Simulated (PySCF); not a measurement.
Ionisation of 2-fluoronaphthalene

System: 2-fluoronaphthalene, `Fc1ccc2ccccc2c1` (C10H7F). Optimised structure (Å), atoms numbered from 1:
```
F    -3.3605   -1.7578   -0.3386
C    -2.2866   -0.9797   -0.2030
C    -2.4923    0.4046   -0.0351
C    -1.4027    1.2295    0.1063
C    -0.0820    0.7103    0.0860
C     1.0576    1.5429    0.2284
C     2.3259    1.0121    0.2039
C     2.5091   -0.3802    0.0361
C     1.4249   -1.2149   -0.1042
C     0.1034   -0.6980   -0.0843
C    -1.0334   -1.5340   -0.2285
H    -3.5141    0.7875   -0.0215
H    -1.5455    2.3049    0.2370
H     0.9088    2.6179    0.3578
H     3.1954    1.6638    0.3135
H     3.5204   -0.7930    0.0176
H     1.5679   -2.2905   -0.2339
H    -0.9199   -2.6115   -0.3604
```

These are calculated values, ωB97X-D3(BJ)/ma-def2-SVP in PySCF (grid level 2) at geometries from PBE0-D3(BJ)/def2-SVP. Thermal corrections: GFN2-xTB frequencies, unscaled, ideal gas at 298.15 K and 1 bar, quasi-RRHO entropy. These were taken at the GFN2-xTB minima.

Frontier levels of the parent: HOMO -8.60 eV, LUMO 0.44 eV.

Oxidation to the radical cation:
```
Vertical ionisation energy (electronic)              : 8.40 eV
Adiabatic ionisation energy (with zero-point energy) : 8.21 eV
Adiabatic, electronic part                           : 8.27 eV
Vertical gap at the product's structure              : 8.11 eV
Inner reorganisation energy (four-point)             : 285 meV
Relaxation of product / of parent                    : 125 / 160 meV
⟨S²⟩ of the product                                  : 0.786
Largest spin populations                             : C9 0.31, C11 0.25, C4 0.23, C6 0.18
Largest changes of atomic charge                     : C9 0.12, C11 0.11, C4 0.10, C6 0.10
Distances that move most (Å)                         : C2–C11 1.371 → 1.411; C6–C7 1.375 → 1.409; F1–C2 1.333 → 1.302; C7–C8 1.414 → 1.392
```

Measured values (NIST Chemistry WebBook, evaluated or the median of agreeing entries): adiabatic ionisation energy 8.23 eV (computed 8.21, difference -0.03).

Known limits: ma-def2-SVP is a small basis, whose errors can reach tens of kJ/mol.

Differences come from unrounded values, so a last digit can differ from that of the printed terms.

Cost: the PySCF run behind this (18 atoms in its input) took 7.1 min (wall time) on one thread of Arm Neoverse V1, with a peak memory of 1.4 GiB. The host was shared, so the time is rough.
